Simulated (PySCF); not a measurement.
**Sg⁸⁸⁺ (seaborgium, charge +88): Hartree-Fock from Schrödinger to Dirac-Coulomb**

Occupied: 1s1/2, 2s1/2, 2p1/2, 2p3/2, 3s1/2, 3p1/2, 3p3/2. Hartree-Fock calculated with PySCF 2.14 in an uncontracted even-tempered set (19 s from 18 bohr⁻², ratio 2.3; 17 p from 21 bohr⁻², ratio 2.3), Gaussian nucleus throughout. NR is non-relativistic, sf-X2C the spin-free one-electron X2C Hamiltonian, X2C adds the bare one-electron spin-orbit term, X2C-SNSO screens it by Boettger's factors, DC is four-component Dirac-Coulomb, and the Gaunt term is added at first order (total energies over the DC spinors, levels after relaxing the spinors in that mean field). QED terms are absent. Levels marked empty are virtual spinors of this ion; the basis has s and p functions only, so 3d, which can lie below the n = 4 levels, is absent.

```tsv
level (eV)	NR	sf-X2C	X2C	X2C-SNSO
1s1/2	-143832.8	-174567.6	-174366.9	-174376.1
2s1/2	-32333.7	-41434.6	-41374.5	-41377.1
2p1/2	-31713.1	-34264.8	-40601.9	-40422.4
2p3/2	-31713.1	-34264.8	-32326.6	-32359.9
3s1/2	-13397.4	-16199.4	-16182.0	-16182.7
3p1/2	-13125.3	-14151.4	-15838.6	-15792.4
3p3/2	-13125.3	-14151.4	-13610.6	-13620.0
4s1/2 (empty)	-7148.1	-8285.2	-8280.7	-8280.9
4p1/2 (empty)	-7036.2	-7502.8	-8145.2	-8127.9
4p3/2 (empty)	-7036.2	-7502.8	-7293.7	-7297.3
```

Q: Where do the four-component calculations put these levels?

A: 1s1/2: DC -174726.4, DC+Gaunt -173850.7; 2s1/2: DC -41443.1, DC+Gaunt -41327.8; 2p1/2: DC -40494.3, DC+Gaunt -40310.0; 2p3/2: DC -32397.9, DC+Gaunt -32296.9; 3s1/2: DC -16199.3, DC+Gaunt -16169.8; 3p1/2: DC -15811.9, DC+Gaunt -15765.9; 3p3/2: DC -13629.2, DC+Gaunt -13602.8; 4s1/2 (empty): DC -8286.8, DC+Gaunt -8275.2; 4p1/2 (empty): DC -8135.3, DC+Gaunt -8117.9; 4p3/2 (empty): DC -7300.6, DC+Gaunt -7290.4 (eV).

```tsv
Hamiltonian	E (hartree)	E − E(DC) (hartree)	CPU seconds
NR	-25612.9649	4545.2936	0.53
sf-X2C	-29901.6861	256.5724	0.45
X2C	-30139.3743	18.8843	0.4
X2C-SNSO	-30128.5218	29.7368	0.42
DC	-30158.2585	0.0000	32
DC+Gaunt	-30099.7052	58.5534	46
```

Weight of the small component: 1s1/2 0.179, 2s1/2 0.0441, 2p1/2 0.0443, 2p3/2 0.0352, 3s1/2 0.0169, 3p1/2 0.0168, 3p3/2 0.0143, 4s1/2 0.00846, 4p1/2 0.00842, 4p3/2 0.00741.

Koopmans' value for the highest occupied level at DC+Gaunt: 13602.8 eV, against an ionisation energy of 13600 ± 300 eV (theoretical estimate listed by NIST; NIST Atomic Spectra Database, ionization energies); the former lacks relaxation, correlation, QED and recoil.

The whole ladder took 89 s of wall time on 1 thread of Intel(R) Xeon(R) Platinum 8375C CPU @ 2.90GHz (shared host), launched as `OMP_NUM_THREADS=1 python relrun2.py TASK.json OUT` (a driver that calls PySCF for each Hamiltonian).
